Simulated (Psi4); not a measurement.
Input for Psi4:
```
memory 2 GB

molecule mol {
0 2
  C     0.031253    1.181916   -0.338547
  O     0.244578    0.109335    0.472470
  C    -0.155948   -1.132882   -0.040575
  H     0.251414    2.121788    0.125724
  H    -0.688309    1.107007   -1.134827
  H     0.026173   -1.870495    0.739352
  H    -1.220492   -1.130349   -0.301951
  H     0.422761   -1.396837   -0.933325
}

set basis sto-3g
set reference uhf
set freeze_core true
set mp2_type conv
set scf_type pk
set puream true
set d_convergence 1e-8

energy('mp2')
print_variables()
```

What does this run give for the SCF-reference <S^2>, nuclear repulsion energy, total energy, number of basis functions, MP2 correlation energy?


```
Property                          Value
-------------------------  ------------
SCF-reference <S^2>               0.760
nuclear repulsion energy     77.5474 Eh
total energy               -151.6208 Eh
number of basis functions            20
MP2 correlation energy       -0.1256 Eh
```

These values belong to the state on which the SCF converged, which isn't shown to be the lowest.
